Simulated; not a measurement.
Values are calculated unless marked as measured or tabulated.
All-electron atom: the uranium ion U3+ in [Rn] 5f3. Code: a radial shooting solver on a logarithmic mesh with Libxc functionals. Model: Dirac Kohn-Sham, PBE, spin-unpolarised, spherical densities, point nucleus; open shells are shared between the two j in proportion to 2j + 1.

Unscreened Slater integrals over Kohn-Sham orbitals (cm^-1). Large and small components are both included.

| integral | value |
|---|---|
| F0(5f7/2,5f7/2) | 139630 |
| F2(5f7/2,5f7/2) | 68669 |
| F4(5f7/2,5f7/2) | 44394 |
| F6(5f7/2,5f7/2) | 32409 |
| F0(5f7/2,5f5/2) | 141290 |
| F2(5f7/2,5f5/2) | 69512 |
| F4(5f7/2,5f5/2) | 44958 |
| G2(5f7/2,5f5/2) | 69443 |
| G4(5f7/2,5f5/2) | 44922 |
| G6(5f7/2,5f5/2) | 32804 |
| F0(5f7/2,6p3/2) | 117680 |
| F2(5f7/2,6p3/2) | 54315 |
| G2(5f7/2,6p3/2) | 38681 |
| G4(5f7/2,6p3/2) | 28189 |
| F0(5f7/2,6p1/2) | 127650 |
| G4(5f7/2,6p1/2) | 34899 |
| F0(5f5/2,5f5/2) | 143010 |
| F2(5f5/2,5f5/2) | 70428 |
| F4(5f5/2,5f5/2) | 45580 |
| F0(5f5/2,6p3/2) | 118550 |
| F2(5f5/2,6p3/2) | 54077 |
| G2(5f5/2,6p3/2) | 37633 |
| G4(5f5/2,6p3/2) | 27558 |
| F0(5f5/2,6p1/2) | 128790 |
| G2(5f5/2,6p1/2) | 48080 |
| F0(6p3/2,6p3/2) | 106970 |
| F2(6p3/2,6p3/2) | 58795 |
| F0(6p3/2,6p1/2) | 113070 |
| G2(6p3/2,6p1/2) | 58746 |
| F0(6p1/2,6p1/2) | 120930 |

The run behind this took 0.28 s (wall time) on one thread (processor not recorded).
